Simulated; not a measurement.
Reactions of `[SiH3][O][In]([Cl])[Cl]`.

Calculated with an electronic-structure code (gas phase, PBE0-D4/def2-TZVP geometries, no zero-point term in ΔE). CCSD(T)/CBS adds triple-zeta CCSD(T) − MP2 to the extrapolated MP2 energy (def2 sets, frozen cores). This one scheme is used for every species, atoms too. DFT in def2-TZVPP. Open shells (•) are unrestricted, without spin–orbit coupling. Spin–orbit coupling would lower the free atoms: a little for Cl. def2 core potentials past Kr. Bonds to In, Sn, Zn are less sure, by a few kJ/mol each and by 10 to 20 or more in all where they break to atoms, as the def2 sets lack core-valence functions. Scalar relativity is left out up to krypton. Each species was taken in one conformer, which may not be the lowest.

```
                                                                                         reaction  r2SCAN-D4 (kJ/mol)
                           `[SiH3][O][In]([Cl])[Cl]` + CH₃NH₂ → `C[NH][In]([Cl])[Cl]` + `O[SiH3]`                  25
                                      `[SiH3][O][In]([Cl])[Cl]` → `[OH][In]([Cl])[Cl]` + `[SiH2]`                 349
        `[SiH3][O][In]([Cl])[Cl]` + `[NH2][Zn][OH]` → `[NH2][Zn][O][SiH3]` + `[OH][In]([Cl])[Cl]`                 -12
                        `[SiH3][O][In]([Cl])[Cl]` + `CCOCF` → `FCOC[SiH3]` + `C[O][In]([Cl])[Cl]`                 187
                        `[SiH3][O][In]([Cl])[Cl]` + `N=C=O` → `O=C=[N][In]([Cl])[Cl]` + `O[SiH3]`                 -12
                                `[SiH3][O][In]([Cl])[Cl]` + H₂O → `[OH][In]([Cl])[O][SiH3]` + HCl                  86
                                           `[SiH3][O][In]([Cl])[Cl]` → Cl• + `[SiH3][O][In][Cl]`•                 355
                                 `[SiH3][O][In]([Cl])[Cl]` + H–F → `[F][In]([Cl])[O][SiH3]` + HCl                  58
      `[SiH3][O][In]([Cl])[Cl]` + `[SH][SnH2][Cl]` → `[SiH3][O][In]([SH])[Cl]` + `[Cl][SnH2][Cl]`                 -13
`[SiH3][O][In]([Cl])[Cl]` + `[OH][Al]([F])[Cl]` → `[Cl][In]([Cl])[Cl]` + `[OH][Al]([F])[O][SiH3]`                 -68
```

Give the CCSD(T)/CBS values in the same order. (An estimate is asked.)

The calculation gave: 25, 336, -9, 197, -15, 86, 376, 65, -12, -64 kJ/mol.

Largest T1 diagnostic: 0.019, for `[SiH3][O][In][Cl]`•.

Wall times of runs on species here (2 to 12 atoms): PBE0-D4/def2-TZVPP single point (25 runs), 0.15 to 7 s each on 2 to 4 threads; r2SCAN-D4/def2-TZVPP single point (25 runs), 0.45 to 9.5 s each on 2 to 4 threads; PBE0-D4/def2-TZVP relaxation (25 runs), 0.65 s to 3.7 min each on 2 to 4 threads, plus one NVIDIA H100 GPU for one of the runs; CCSD(T)/def2-TZVPP single point (23 runs), 0.25 s to 7.1 min each on 2 to 4 threads, plus one NVIDIA H100 GPU for 2 of the runs; PBE0-D4/def2-TZVP vibrational analysis (23 runs), 0.8 s to 4.5 min each on 2 to 4 threads. They ran on various AMD EPYC, Arm Neoverse and Intel Xeon processors (where recorded). Some hosts and some GPUs were shared, so the times are rough. The program was a development build.
